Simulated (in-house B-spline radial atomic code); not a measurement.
Checks on a self-consistent run for the meitnerium ion Mt¹⁵⁺, [Kr] (4d3/2)4 (4d5/2)5 4f14 5s2 5p6 5d10 5f9 6s2 6p6. All numbers are computed (Dirac-Hartree-Fock, average of the jj configuration; Fermi nucleus of rms radius 6.01962 fm) with a radial B-spline atomic code at the basis-set limit, not measured.

```csv
orbital,q,ε (Eh),<1/r>,<r²>,small-component weight
1s1/2,2,-6584.11102,173.576,0.000155098,0.19203
2s1/2,2,-1338.79537,46.0092,0.0022129,0.04704
2p1/2,2,-1300.22032,46.3707,0.00144679,0.047544
2p3/2,4,-958.33182,27.8154,0.00259356,0.036649
3s1/2,2,-369.13384,16.243,0.014538,0.016502
3p1/2,2,-350.98558,16.2334,0.0127741,0.016549
3p3/2,4,-268.17294,11.3129,0.018706,0.013351
3d3/2,4,-240.39307,11.1903,0.0137691,0.013204
3d5/2,6,-225.77118,10.4043,0.015323,0.012489
4s1/2,2,-114.44822,6.93155,0.0652696,0.0063786
4p1/2,2,-105.76785,6.84327,0.0636085,0.0062972
4p3/2,4,-81.92036,5.20241,0.087041,0.0051314
4d3/2,4,-68.52753,5.02936,0.0829515,0.0048907
4d5/2,5,-64.52890,4.73908,0.0906866,0.0046072
4f5/2,6,-46.80248,4.52401,0.0774088,0.0042524
4f7/2,8,-45.55236,4.42282,0.0803484,0.0041475
5s1/2,2,-37.96131,3.19789,0.253178,0.0023717
5p1/2,2,-34.01510,3.09786,0.263518,0.0022732
5p3/2,4,-27.20109,2.48397,0.351834,0.0018324
5d3/2,4,-21.27170,2.29145,0.394643,0.0016089
5d5/2,6,-20.21368,2.20038,0.424208,0.001547
5f5/2,3.8571,-13.26162,1.88543,0.5334,0.0011765
5f7/2,5.1429,-13.02922,1.84619,0.552158,0.0011407
6s1/2,2,-14.70448,1.53575,0.940005,0.00082247
6p1/2,2,-13.03047,1.4636,1.02388,0.00076813
6p3/2,4,-11.11104,1.21454,1.34015,0.00060851
```

Electron-electron repulsion V_ee = 14006.2926 hartree.

(1) What total energy follows from the eigenvalues?

(2) Does the Dirac virial theorem hold?

(3) What diamagnetic shielding (Lamb formula) and susceptibility (Langevin formula) do the radii give?

Answers

(1) The eigenvalues count the repulsion twice, so E = Σqε - V_ee = -29796.012 - 14006.293 = -43802.305 hartree; the run printed -43802.305.

(2) For a point nucleus E = -2c²Σq·w, with w the small-component weight. Here Σq·w = 1.1626 and c = 137.0360, so the ratio E/(-2c²Σq·w) is 1.003144; the finite nucleus accounts for the departure from 1.

(3) σ = (α²/3)Σq<1/r> = 1087.78/(3·137.036²) = 19309 ppm, and χ = -0.79199×10⁻⁶·Σq<r²> = -18.65×10⁻⁶ cm³/mol with Σq<r²> = 23.543 bohr². Both are non-relativistic formulas without the paramagnetism of open shells; for so heavy an element the full relativistic shielding is larger by tens of per cent and can be twice as large.

Time and hardware: the run behind this took 1.1 s (wall time) on one thread (processor not recorded).
